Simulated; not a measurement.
Reactions of `CO[Si]Br`.

Computed with an electronic-structure code on PBE0-D4/def2-TZVP structures; ΔE is electronic, products minus reactants. CBS: MP2 limit from def2 TZ/QZ plus the TZ coupled-cluster correction, frozen cores. This one scheme is used for every species. def2 core potentials past Kr. For Br, Ga, Hf, Sc outer-core shells are correlated without core-valence functions, which leaves a few kJ/mol of doubt a bond. Scalar relativity is left out up to krypton. Each species was taken in one conformer, which may not be the lowest.

Order these by ΔE at CCSD(T)/CBS, lowest first. (Best estimate.)
A. `CO[Si]Br` + `[SH][Hf]([SH])([Cl])[Cl]` → `S[Si]Br` + `C[O][Hf]([SH])([Cl])[Cl]`
B. `CO[Si]Br` + `[OH][Ga]([OH])[OH]` → `C[O][Ga]([OH])[OH]` + `O[Si]Br`
C. `CO[Si]Br` + `CNC` → `CN(C)[Si]Br` + CH₃OH
D. `CO[Si]Br` + `[CH3][Sc]([Cl])[Cl]` → `C[Si]Br` + `C[O][Sc]([Cl])[Cl]`
E. `CO[Si]Br` + `CC(F)S` → `F[Si]Br` + `COC(C)S`
F. `CO[Si]Br` + `[NH2][Sc]([OH])[OH]` → `C[O][Sc]([NH2])[OH]` + `O[Si]Br`

D (-50.6 kJ/mol), E (-36.6 kJ/mol), A (-16.3 kJ/mol), F (+1.2 kJ/mol), B (+12.8 kJ/mol), C (+24.9 kJ/mol).

Largest T1 diagnostic: 0.016, for `[NH2][Sc]([OH])[OH]`.

Wall-clock times of runs on species here: PBE0-D4/def2-TZVP vibrational analysis (17 runs), 11 s to 4.3 min each. They ran on 2 to 4 threads of various AMD EPYC, Arm Neoverse and Intel Xeon processors (where recorded), plus one NVIDIA H100 GPU for 2 of the runs. Some shared hosts and GPUs; development build.
